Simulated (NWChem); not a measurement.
System: CH₇GaO; SMILES of its parts CO.[GaH3]

```xyz
10

Ga    -0.0419    -0.9001    -0.0047
H     -0.7660    -0.9620    -1.4099
H      1.4189    -1.4925     0.1672
H     -0.9433    -0.7564     1.2994
C     -0.4156     2.1870     0.0129
O      0.6075     1.1762    -0.0846
H     -0.9750     2.0932     0.9493
H     -1.0853     2.0189    -0.8306
H      0.0358     3.1806    -0.0685
H      1.2459     1.2889     0.6386
```
Atoms are numbered in this order, from 1.

Program: NWChem. All runs use the structure optimised with B3LYP/6-31G* (spherical d). Total energies compare along this basis series because the functional is fixed.

```tsv
level	basis functions	energy (Ha)	highest occupied level (eV)	orbital gap (eV)	dipole (D)
Hartree-Fock/cc-pVDZ	90	-2040.0012	-10.66	13.62	4.35
Hartree-Fock/aug-cc-pVDZ	145	-2040.0095	-10.70	11.36	4.23
Hartree-Fock/cc-pVTZ	201	-2040.1107	-10.71	13.26	4.29
```
